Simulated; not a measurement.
`BN([SiH3])[SiH2]C` and `BN[SiH3]` differ in one atom or group.

PBE0-D4/def2-TZVP geometries, multiplicity 1. Each molecule was computed in one conformer, which needn't be the lowest.

```csv
property,`BN([SiH3])[SiH2]C`
LUMO energy (ωB97M-V/def2-TZVPP) / eV,1.28
HOMO energy (PBE0/def2-TZVPP) / eV,-8.27
HOMO–LUMO gap (B3LYP/def2-TZVPP) / eV,7.30
size of the dipole moment (PBE/def2-TZVPP) / D,1.23
LUMO energy (PBE0/def2-TZVPP) / eV,-0.54
zero-point energy (PBE0-D4/def2-TZVP) / kJ/mol,282.4
```

(1) What does the change do to each property? (Estimate.)

Results:

(1) The calculation gave: 
| property | `BN[SiH3]` | shift |
| --- | --- | --- |
| LUMO energy (ωB97M-V/def2-TZVPP) / eV | 1.66 | 0.38 |
| HOMO energy (PBE0/def2-TZVPP) / eV | -8.52 | -0.25 |
| HOMO–LUMO gap (B3LYP/def2-TZVPP) / eV | 7.89 | 0.59 |
| size of the dipole moment (PBE/def2-TZVPP) / D | 1.47 | 0.24 |
| LUMO energy (PBE0/def2-TZVPP) / eV | -0.17 | 0.37 |
| zero-point energy (PBE0-D4/def2-TZVP) / kJ/mol | 166.5 | -115.9 |

With PBE0 the HOMO falls by 0.25 eV and the LUMO rises by 0.37 eV, so the gap widens by about 0.62 eV. PBE moves the HOMO by -0.21 eV and ωB97M-V by -0.31 eV. The zero-point energy changes by -115.9 kJ/mol with -18 modes. Dipoles are sizes alone; their direction can turn.

B3LYP here is the variant with VWN-RPA as its local correlation; programs differ in this.

Positive LUMOs are unbound, so they and the gaps depend on the basis.

Wall times of runs on species here (9 to 15 atoms): PBE0-D4/def2-TZVPP single point (2 runs), 1 to 3 s each on 2 to 4 threads, plus one NVIDIA H100 GPU for one of the runs; PBE0-D4/def2-TZVP vibrational analysis (2 runs), 32 to 90 s each on 2 to 4 threads, plus one NVIDIA H100 GPU for one of the runs. They ran on AMD EPYC 7R13 or Arm Neoverse V2. The hosts and some GPUs were shared with other jobs. The program was a development build.
